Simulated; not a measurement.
A set of 12 reactions (group exchange), with CCSD(T)/CBS values in kJ/mol:

```tsv
reaction	ΔE
`[SiH3]O/C=[N]\[GaH][Cl]` + `C=CCC=C` → `C=C[CH2][GaH][Cl]` + `C=C/N=C/O[SiH3]`	36.2
`OC([SiH3])N[SiH3]` + `N[BH][SbH2]` → `N[B]([SiH3])[SbH2]` + `OCN[SiH3]`	-13.6
`BC(=C)S[SiH2]F` + `BCB` → `BCB[SiH2]F` + `BC(=C)S`	80.9
`O=[CH][SnH3]` + `[InH3]` → `O=[CH][InH2]` + `[SnH4]`	-2.2
`C=CBBr` + BH₃ → `BBBr` + `C=C`	32.3
`CN[SiH](C)N` + `[NH2][GeH2][NH2]` → `C[SiH](N)[GeH2][NH2]` + `CNN`	231.0
`F/C=C/[S][AlH2]` + `[CH3][AlH][SiH3]` → `[CH3][AlH][SiH2][AlH2]` + `F/C=C\S`	84.8
`[AlH2][SiH2][SiH]1C[SiH2]1` + CH₃NH₂ → `NC[SiH2][AlH2]` + `C1[SiH2][SiH2]1`	60.1
`C[SiH]1[AlH][SiH2]1` + `C[SiH3]` → `[SiH3]C[SiH]1[AlH][SiH2]1` + CH₄	-14.0
`[CH3][Ge]([F])([SiH3])[Cl]` + `COC=S` → `[CH3][GeH]([F])[Cl]` + `COC([SiH3])=S`	31.6
`[SiH3]CI` + `FCCCF` → `FC[SiH2]CI` + `CCF`	-8.4
`F[B]([AlH2])[SiH3]` + SiH₄ → `[AlH2][B]([SiH3])[SiH3]` + H–F	102.7
```

Gas-phase electronic energies from the program, PBE0-D4/def2-TZVP geometries. CBS: MP2 limit from def2 TZ/QZ plus the TZ coupled-cluster correction, frozen cores. This one scheme is used for every species. Double bonds are as drawn, so ΔE can hold a change between cis and trans. Functionals use def2-TZVPP. B3LYP here is the variant with VWN-RPA as its local correlation; programs differ in this. def2 core potentials past Kr. For Br, Ga, Ge, I, In, Sb, Sn outer-core shells are correlated without core-valence functions, which leaves a few kJ/mol of doubt a bond. Scalar relativity is left out up to krypton. Each species was taken in one conformer, which may not be the lowest. Close contacts that the SMILES don't draw, and that count in the energies: H···Al 1.99 Å in `[AlH2][SiH2][SiH]1C[SiH2]1`.

Problem. Give the mean, mean absolute and largest difference (level minus CCSD(T)/CBS, kJ/mol) for: PBE-D4, r2SCAN-D4, B3LYP-D4, ωB97X-V, B2PLYP, PBE0, HF/def2-TZVPP, CCSD/def2-TZVPP, CCSD(T)/def2-TZVPP, MP2/def2-QZVPP, SCS-MP2/def2-QZVPP, HF/CBS(def2), MP2/CBS(def2), CCSD/CBS(def2). (Best estimate.)

Solution. The program gave:
| level | mean | mean absolute | largest |
| --- | --- | --- | --- |
| PBE-D4 | -5.6 | 9.3 | -33.1 |
| r2SCAN-D4 | -1.0 | 3.9 | -9.5 |
| B3LYP-D4 | -1.5 | 5.2 | 14.1 |
| ωB97X-V | -0.1 | 4.2 | 13.0 |
| B2PLYP | 0.6 | 4.7 | 19.6 |
| PBE0 | -3.4 | 7.0 | -21.8 |
| HF/def2-TZVPP | 3.7 | 10.8 | -39.4 |
| CCSD/def2-TZVPP | 0.4 | 3.4 | -9.2 |
| CCSD(T)/def2-TZVPP | 0.4 | 1.9 | 5.7 |
| MP2/def2-QZVPP | 3.5 | 4.9 | 14.0 |
| SCS-MP2/def2-QZVPP | 3.1 | 5.4 | 12.1 |
| HF/CBS(def2) | 3.9 | 11.0 | -40.2 |
| MP2/CBS(def2) | 3.2 | 5.1 | 13.7 |
| CCSD/CBS(def2) | 0.0 | 2.0 | -7.2 |

The largest T1 diagnostic in the set is 0.017, for `O=[CH][InH2]` (customary mark 0.02).

CCSD(T)/CBS is a level of theory with its own doubt, and the functionals carry their triple-zeta basis error, so these figures describe this set and don't rank the functionals.

Wall-clock times of runs on species here (2 to 15 atoms): PBE-D4/def2-TZVPP single point (48 runs), 0.2 to 4.6 s each on 2 to 4 threads, plus one NVIDIA H100 GPU for 3 of the runs; r2SCAN-D4/def2-TZVPP single point (48 runs), 0.5 to 8.5 s each on 2 to 4 threads, plus one NVIDIA H100 GPU for 3 of the runs; MP2/def2-QZVPP single point (40 runs), 3 to 38 s each on 2 to 4 threads, plus one NVIDIA H100 GPU for 4 of the runs; PBE0-D4/def2-TZVP vibrational analysis (36 runs), 1.2 s to 3.9 min each on 2 to 4 threads, plus one NVIDIA H100 GPU for 2 of the runs. They ran on various AMD EPYC, Arm Neoverse and Intel Xeon processors (where recorded). Some hosts and some GPUs were shared with other jobs. The program was a development build.
